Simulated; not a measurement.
Reactions of C2H5NO (`CC(=N)O`).

Program: an electronic-structure code. Geometries: PBE0-D4/def2-TZVP. ΔE: electronic, gas phase. CCSD(T)/CBS is the MP2 limit (def2-TZVPP, def2-QZVPP) plus CCSD(T) − MP2 in def2-TZVPP, frozen cores. This one scheme is used for every species. One conformer a species, not always the lowest.

```
                                              reaction  MP2/CBS(def2) (kcal/mol)  CCSD(T)/CBS(def2) (kcal/mol)
                                  `CC(=N)O` → `NC1CO1`                      30.6                          31.5
                                  `CC(=N)O` → `C1NCO1`                      42.4                          41.3
                         `CC(=N)O` + H₂ → `CC=N` + H₂O                      -4.8                          -5.6
`CC(=N)O` + `[CH3][AlH2]` → `[CH3][AlH][C](=N)O` + CH₄                      -6.7                          -6.4
         `CC(=N)O` + `BOC(C)=O` → `CBOC(C)=O` + `N=CO`                      -6.9                          -7.0
                 `CC(=N)O` + `C#CN` → `C#CNC` + `N=CO`                      13.2                          13.0
```

Largest T1 diagnostic: 0.015, for `BOC(C)=O`.

Wall times of runs on species here (2 to 13 atoms): PBE0-D4/def2-TZVPP single point (14 runs), 0.05 to 4.4 s each on 2 to 4 threads; CCSD(T)/def2-QZVPP single point (6 runs), 0.15 s to 9.2 min each on 2 threads. They ran on various Arm Neoverse and Intel Xeon processors (where recorded). Some hosts were shared, so the times are rough. The program was a development build.
